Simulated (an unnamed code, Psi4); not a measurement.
Here is a job for Psi4.
```
memory 2 GB

molecule mol {
0 2
  C     1.990232    0.404673    0.012285
  O     1.123079   -0.622638   -0.398457
  C    -0.167688   -0.238057   -0.674889
  C    -1.053511   -0.054876    0.661831
  O    -2.241623    0.370929    0.357930
  H     2.004153    1.227319   -0.710778
  H     1.693747    0.801510    0.991523
  H     2.981302   -0.037507    0.091200
  H    -0.641156   -1.045567   -1.234945
  H    -0.231553    0.705857   -1.227818
  H    -1.015250   -1.018851    1.206866
  H    -0.457099    0.710468    1.212802
}

set basis def2-svp
set reference uks
set scf_type pk
set puream true
set d_convergence 1e-8
set dft_radial_points 99
set dft_spherical_points 590

energy('b3lyp5')
print_variables()
```

Convert this to an input for the unnamed code.

Several could match; the one computed here: 
Unnamed-code input:
```yaml
crystal:
  periodic: [false, false, false]
  atoms:
    - {symbol: C, position_ang: [1.99023248, 0.40467319, 0.01228498]}
    - {symbol: O, position_ang: [1.12307932, -0.62263764, -0.39845659]}
    - {symbol: C, position_ang: [-0.16768770, -0.23805746, -0.67488860]}
    - {symbol: C, position_ang: [-1.05351121, -0.05487559, 0.66183113]}
    - {symbol: O, position_ang: [-2.24162257, 0.37092892, 0.35792977]}
    - {symbol: H, position_ang: [2.00415331, 1.22731933, -0.71077847]}
    - {symbol: H, position_ang: [1.69374747, 0.80150983, 0.99152291]}
    - {symbol: H, position_ang: [2.98130173, -0.03750718, 0.09120019]}
    - {symbol: H, position_ang: [-0.64115609, -1.04556706, -1.23494497]}
    - {symbol: H, position_ang: [-0.23155284, 0.70585661, -1.22781825]}
    - {symbol: H, position_ang: [-1.01524996, -1.01885081, 1.20686636]}
    - {symbol: H, position_ang: [-0.45709912, 0.71046824, 1.21280186]}
basis:
  gaussian:
    orbitals: def2-SVP
hamiltonian:
  xc: b3lyp5
magnetization: {spin_polarized: true, initial_magnetization: 1}
accuracy: high
```

Both were run: Psi4 gave -268.526041 Eh and the unnamed code -268.526041 Eh, 0.000 mEh apart.
